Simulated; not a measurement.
Values are calculated unless marked as measured or tabulated.
Ionisation ladder of palladium, from Pd I to Pd VII. Each ion is in the ground configuration listed by NIST, and IE = E(next ion) - E(this ion). Code: a radial shooting solver on a logarithmic mesh with Libxc functionals. Model: scalar-relativistic Kohn-Sham, LDA (Slater exchange, Perdew-Wang correlation), spin-polarised, spherical densities, point nucleus; open shells are filled with parallel spins first (spin-orbit coupling, left out, can overturn this in heavy ions).

species  configuration  IE, Delta-SCF (eV)  -e(HOMO) (eV)     HOMO  <r> HOMO (bohr)  IE, NIST (eV)       kind  error (eV)
Pd I         [Kr] 4d10               9.237          4.309       4d             1.59          8.337       exp.      +0.900
Pd II         [Kr] 4d9              20.571         14.571  4d down             1.47           19.4  semi-emp.      +1.141
Pd III        [Kr] 4d8              33.632         26.856  4d down             1.38         32.930  semi-emp.      +0.702
Pd IV         [Kr] 4d7              48.026         40.635  4d down             1.31             46     theory      +2.026
Pd V          [Kr] 4d6              63.504         55.608  4d down             1.26             61     theory      +2.504
Pd VI         [Kr] 4d5              84.656         75.946    4d up             1.20             84     theory      +0.556
Pd VII        [Kr] 4d4              102.68         93.539    4d up             1.16            101     theory        +1.7

Reference values: NIST Atomic Spectra Database (exp. = measured, semi-emp. = semi-empirical, theory = theoretical value adopted there). Errors are taken from the NIST values before rounding. The ionisation energy per charge of the ion left behind rises most, in proportion, at Pd II ([Kr] 4d9), from 9.237 to 10.286 eV. Against the entries that are not theoretical the mean signed error is +6.3 % and the largest +10.8 %. Open shells are spherical and high-spin; term and fine-structure splittings are not resolved.

Time and hardware: 8 timed runs behind this needed 0.2 to 3.8 s of wall time each (median 0.2 s), on one thread (processor not recorded).
